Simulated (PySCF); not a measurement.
**A survey of 15N NMR shifts**

- geometry from GFN2-xTB
- GIAO PBE0/pcSseg-1 shieldings
- run in PySCF 2.14
- fast rotation and ring inversion assumed for equivalent nuclei, relativity neglected, no solvent, one conformer

Shieldings were converted by a linear fit to measured shifts: 15N: δ = -148.07 − 0.921σ (rms 6.3 ppm, 71 shifts vs CH3NO2, solution or neat liquid). Occasional misses reach two or three times the rms, and more in compound classes unlike the fitted ones.

**Question.** Give the 15N shifts of `O[Si@H]1NCC[SiH2]1`, `N#C[Si@@H]1NCCN1[SiH3]`, `C#C[Si@@H]1NC[C@@H](C(C)C)N1`, `C=C[C@](C)(N)C[SiH2]CC#N`, `CN(C)C1=C(C[SiH3])C[SiH2]1`, `CC(C)=C[Si@@H]1CC[SiH2]N1`, `CCCc1cncn1[SiH2]C`, `COc1cnn(CC(F)(F)F)n1`, `CCCn1nc([SiH3])cc1C`.

**Answer.** 
```json
{"compound": "O[Si@H]1NCC[SiH2]1", "environment": "nitrogen bonded to C, Si, H, in a 5-membered ring", "δ (ppm)": "-333.5"}
{"compound": "[N:1]#[C:2][Si@@H:3]1[NH:4][CH2:5][CH2:6][N:7]1[SiH3:8]", "environment": "N1: nitrile nitrogen", "δ (ppm)": "-70.4"}
{"compound": "[N:1]#[C:2][Si@@H:3]1[NH:4][CH2:5][CH2:6][N:7]1[SiH3:8]", "environment": "N4: nitrogen bonded to C, Si, H, in a 5-membered ring", "δ (ppm)": "-366.1"}
{"compound": "[N:1]#[C:2][Si@@H:3]1[NH:4][CH2:5][CH2:6][N:7]1[SiH3:8]", "environment": "N7: nitrogen bonded to C, 2 Si, in a 5-membered ring", "δ (ppm)": "-376.2"}
{"compound": "[CH:1]#[C:2][Si@@H:3]1[NH:4][CH2:5][C@@H:6]([CH:7]([CH3:8])[CH3:9])[NH:10]1", "environment": "N10: nitrogen bonded to C, Si, H, in a 5-membered ring", "δ (ppm)": "-353.2"}
{"compound": "[CH:1]#[C:2][Si@@H:3]1[NH:4][CH2:5][C@@H:6]([CH:7]([CH3:8])[CH3:9])[NH:10]1", "environment": "N4: nitrogen bonded to C, Si, H, in a 5-membered ring", "δ (ppm)": "-365.8"}
{"compound": "[CH2:1]=[CH:2][C@:3]([CH3:4])([NH2:5])[CH2:6][SiH2:7][CH2:8][C:9]#[N:10]", "environment": "N10: nitrile nitrogen", "δ (ppm)": "-125.7"}
{"compound": "[CH2:1]=[CH:2][C@:3]([CH3:4])([NH2:5])[CH2:6][SiH2:7][CH2:8][C:9]#[N:10]", "environment": "N5: amine nitrogen", "δ (ppm)": "-328.5"}
{"compound": "CN(C)C1=C(C[SiH3])C[SiH2]1", "environment": "enamine nitrogen", "δ (ppm)": "-333.5"}
{"compound": "CC(C)=C[Si@@H]1CC[SiH2]N1", "environment": "nitrogen bonded to 2 Si, H, in a 5-membered ring", "δ (ppm)": "-377.4"}
{"compound": "[CH3:1][CH2:2][CH2:3][c:4]1[cH:5][n:6][cH:7][n:8]1[SiH2:9][CH3:10]", "environment": "N6: pyridine-type nitrogen of an azole", "δ (ppm)": "-106.1"}
{"compound": "[CH3:1][CH2:2][CH2:3][c:4]1[cH:5][n:6][cH:7][n:8]1[SiH2:9][CH3:10]", "environment": "N8: pyrrole-type ring nitrogen", "δ (ppm)": "-224.0"}
{"compound": "[CH3:1][O:2][c:3]1[cH:4][n:5][n:6]([CH2:7][C:8]([F:9])([F:10])[F:11])[n:12]1", "environment": "N5: pyridine-type nitrogen of an azole", "δ (ppm)": "-49.9"}
{"compound": "[CH3:1][O:2][c:3]1[cH:4][n:5][n:6]([CH2:7][C:8]([F:9])([F:10])[F:11])[n:12]1", "environment": "N12: pyridine-type nitrogen of an azole", "δ (ppm)": "-97.2"}
{"compound": "[CH3:1][O:2][c:3]1[cH:4][n:5][n:6]([CH2:7][C:8]([F:9])([F:10])[F:11])[n:12]1", "environment": "N6: pyrrole-type ring nitrogen", "δ (ppm)": "-173.9"}
{"compound": "[CH3:1][CH2:2][CH2:3][n:4]1[n:5][c:6]([SiH3:7])[cH:8][c:9]1[CH3:10]", "environment": "N5: pyridine-type nitrogen of an azole", "δ (ppm)": "-60.4"}
{"compound": "[CH3:1][CH2:2][CH2:3][n:4]1[n:5][c:6]([SiH3:7])[cH:8][c:9]1[CH3:10]", "environment": "N4: pyrrole-type ring nitrogen", "δ (ppm)": "-170.0"}
```

Run times: 9 timed runs behind this (PBE0/pcSseg-1 NMR shielding; inputs of 15 to 24 atoms) needed 30 s to 2.8 min of wall time each (median 61 s), on one thread of various Arm Neoverse and Intel Xeon processors (where recorded). Some hosts were shared with other jobs, which can slow a run.
